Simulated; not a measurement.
Input:

Input:
```yaml
crystal:
  periodic: [false, false, false]
  atoms:
    - {symbol: K, position_ang: [-0.83001821, -0.69743951, -0.71774407]}
    - {symbol: Cl, position_ang: [0.82130175, 0.70423654, 0.75065727]}
basis:
  gaussian:
    orbitals: def2-TZVP
hamiltonian:
  xc: b3lyp
  dispersion: d3bj
magnetization: {spin_polarized: true, initial_magnetization: 2}
relax: {f_tol: 0.002, max_steps: 150}
```

### Question
Predict the final energy.

### Answer
-1060.09496 Eh (unrestricted B3LYP-D3(BJ)/def2-TZVP) for KCl relaxed in the triplet state (⟨S²⟩ = 2.003). This is an excited state: the ground state of KCl is the ionic closed-shell singlet. The basis has 70 functions.
